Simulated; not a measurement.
Values are calculated unless marked as measured or tabulated.
Bh2+, 105 electrons, occupied as [Rn] 5f14 6d3 7s2 (not the ground configuration).

Level of theory: scalar-relativistic Kohn-Sham, BLYP, spin-polarised, spherical densities, finite nucleus; open shells are filled with parallel spins first (spin-orbit coupling, left out, can overturn this in heavy ions); Fermi nuclear charge, rms radius 5.97 fm (estimated from 0.836 A^(1/3) + 0.57 fm) (a radial shooting solver on a logarithmic mesh with Libxc functionals).

Energy parts (eV):
part                       energy
total                 -1128739.87
kinetic                1439635.82
electron-nucleus      -2957388.18
Hartree                 406047.31
exchange-correlation    -17034.82

Orbitals (lengths in bohr, moments of r in powers of bohr; r(90%) holds 90 % of the orbital's charge):
1s up: occ. 1; eigenvalue (eV) -169896.9; <1/r> 166.8; r(90%) 0.0202
1s down: occ. 1; eigenvalue (eV) -169896.9; <1/r> 166.8; r(90%) 0.0202
2s up: occ. 1; eigenvalue (eV) -33840.30; <1/r> 39.42; r(90%) 0.0707
2s down: occ. 1; eigenvalue (eV) -33840.22; <1/r> 39.42; r(90%) 0.0707
2p up: occ. 3; eigenvalue (eV) -26234.30; <1/r> 29.47; r(90%) 0.0725
2p down: occ. 3; eigenvalue (eV) -26234.22; <1/r> 29.47; r(90%) 0.0725
3s up: occ. 1; eigenvalue (eV) -8961.017; <1/r> 14.21; r(90%) 0.172
3s down: occ. 1; eigenvalue (eV) -8960.990; <1/r> 14.21; r(90%) 0.172
3p up: occ. 3; eigenvalue (eV) -6916.392; <1/r> 11.50; r(90%) 0.187
3p down: occ. 3; eigenvalue (eV) -6916.364; <1/r> 11.50; r(90%) 0.187
3d up: occ. 5; eigenvalue (eV) -5549.512; <1/r> 10.43; r(90%) 0.177
3d down: occ. 5; eigenvalue (eV) -5549.457; <1/r> 10.43; r(90%) 0.177
4s up: occ. 1; eigenvalue (eV) -2500.865; <1/r> 6.229; r(90%) 0.356
4s down: occ. 1; eigenvalue (eV) -2500.798; <1/r> 6.229; r(90%) 0.356
4p up: occ. 3; eigenvalue (eV) -1837.787; <1/r> 5.191; r(90%) 0.397
4p down: occ. 3; eigenvalue (eV) -1837.727; <1/r> 5.191; r(90%) 0.397
4d up: occ. 5; eigenvalue (eV) -1317.044; <1/r> 4.661; r(90%) 0.419
4d down: occ. 5; eigenvalue (eV) -1316.973; <1/r> 4.661; r(90%) 0.419
4f up: occ. 7; eigenvalue (eV) -815.0089; <1/r> 4.313; r(90%) 0.415
4f down: occ. 7; eigenvalue (eV) -814.9411; <1/r> 4.313; r(90%) 0.415
5s up: occ. 1; eigenvalue (eV) -628.5399; <1/r> 2.928; r(90%) 0.698
5s down: occ. 1; eigenvalue (eV) -628.3754; <1/r> 2.928; r(90%) 0.698
5p up: occ. 3; eigenvalue (eV) -411.0567; <1/r> 2.434; r(90%) 0.807
5p down: occ. 3; eigenvalue (eV) -410.9133; <1/r> 2.434; r(90%) 0.807
5d up: occ. 5; eigenvalue (eV) -226.1307; <1/r> 2.063; r(90%) 0.938
5d down: occ. 5; eigenvalue (eV) -225.9886; <1/r> 2.064; r(90%) 0.938
5f up: occ. 7; eigenvalue (eV) -56.8252; <1/r> 1.574; r(90%) 1.28
5f down: occ. 7; eigenvalue (eV) -56.4634; <1/r> 1.580; r(90%) 1.27
6s up: occ. 1; eigenvalue (eV) -118.3443; <1/r> 1.281; r(90%) 1.49
6s down: occ. 1; eigenvalue (eV) -117.6108; <1/r> 1.287; r(90%) 1.48
6p up: occ. 3; eigenvalue (eV) -64.5101; <1/r> 0.9845; r(90%) 1.89
6p down: occ. 3; eigenvalue (eV) -63.1546; <1/r> 0.9916; r(90%) 1.88
6d up: occ. 3; eigenvalue (eV) -23.4566; <1/r> 0.6584; r(90%) 2.88
6d down: occ. 0; eigenvalue (eV) -21.7725; <1/r> 0.6534; r(90%) 2.94
7s up: occ. 1; eigenvalue (eV) -24.1144; <1/r> 0.5015; r(90%) 3.60
7s down: occ. 1; eigenvalue (eV) -22.8182; <1/r> 0.4895; r(90%) 3.69

The highest occupied level is 7s down at -22.818 eV. The electron density at the nucleus is 2.568e+07 e/bohr^3 (large components only). The density falls to 0.001 e/bohr^3 at r = 4.13 bohr.

The calculation behind this took 0.46 s of wall time on one thread (processor not recorded).
